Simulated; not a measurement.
Values are calculated unless marked as measured or tabulated.
All-electron atom: U XXXIII in [Kr] 4d10 4f14.

Code: a radial shooting solver on a logarithmic mesh with Libxc functionals. Model: non-relativistic Kohn-Sham, LB94 model potential, spin-polarised, spherical densities, point nucleus; relativity is left out, which matters for an element this heavy.

Energy parts (eV):
part                   energy
kinetic             686494.51
electron-nucleus  -1569566.10
Hartree             208058.88
(The LB94 potential has no energy functional, so no total or exchange-correlation energy is given.)

Orbitals (lengths in bohr, moments of r in powers of bohr):
| orbital | occ. | eigenvalue (eV) | <r^4> |
|---|---|---|---|
| 1s | 2 | -101654.3 | 3.266e-07 |
| 2s | 2 | -18426.04 | 0.00005097 |
| 2p | 6 | -17869.48 | 0.00003154 |
| 3s | 2 | -5333.254 | 0.001625 |
| 3p | 6 | -5059.020 | 0.001407 |
| 3d | 10 | -4545.992 | 0.0008948 |
| 4s | 2 | -2002.517 | 0.03029 |
| 4p | 6 | -1875.047 | 0.03080 |
| 4d | 10 | -1637.539 | 0.03102 |
| 4f | 14 | -1309.486 | 0.02850 |

The highest occupied level is 4f at -1309.5 eV. Summed over all electrons, <r^2> = 4.947 bohr^2, which gives a Langevin (diamagnetic) susceptibility term of -3.92 x 10^-6 cm^3/mol.

The calculation behind this took 0.18 s of wall time on one thread (processor not recorded).
